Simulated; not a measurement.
Consider the ligand exchange at the Si–C bond: `[SiH3]C1NCS1` + `N[SiH](N)Cl` → `N[SiH](Cl)N[SiH3]` + `C1NCS1`.

Computed with an electronic-structure code on PBE0-D4/def2-TZVP structures; ΔE is electronic, products minus reactants. CCSD(T)/CBS adds triple-zeta CCSD(T) − MP2 to the extrapolated MP2 energy (def2 sets, frozen cores). DFT in def2-TZVPP. B3LYP here is the variant with VWN-RPA as its local correlation; programs differ in this. Each species was taken in one conformer, which may not be the lowest.

(1) Is it downhill or uphill in electronic energy at CCSD(T)/CBS, and by how much? (Estimate.)

(2) What do these levels give: PBE0-D4, B3LYP-D4, ωB97X-V, PBE, HF/def2-TZVPP, CCSD(T)/def2-TZVPP? (Best estimate.)

Largest T1 diagnostic among the species: 0.011.

## Answers

(1) Computed: Downhill: ΔE = -15.2 kcal/mol.

(2) Computed: PBE0-D4 -14.9, B3LYP-D4 -15.6, ωB97X-V -15.8, PBE -13.6, HF/def2-TZVPP -19.4, CCSD(T)/def2-TZVPP -15.5 kcal/mol.

In def2-TZVPP, CCSD(T) changes the Hartree–Fock value by +3.9 kcal/mol (the triples alone add +0.7 kcal/mol) and MP2 changes it by +3.8 kcal/mol. From PBE to PBE0 (25 % exact exchange), in def2-TZVPP and without D4, ΔE moves by −1.4 kcal/mol.

Wall-clock times of runs on species here (9 to 12 atoms): PBE0-D4/def2-TZVPP single point (4 runs), 3.5 to 5.5 s each; CCSD(T)/def2-TZVPP single point (4 runs), 29 s to 3.5 min each. They ran on 2 to 4 threads of AMD EPYC 7R43 or Intel Xeon Platinum 8488C (where recorded). Some hosts were shared, and the program was a development build.
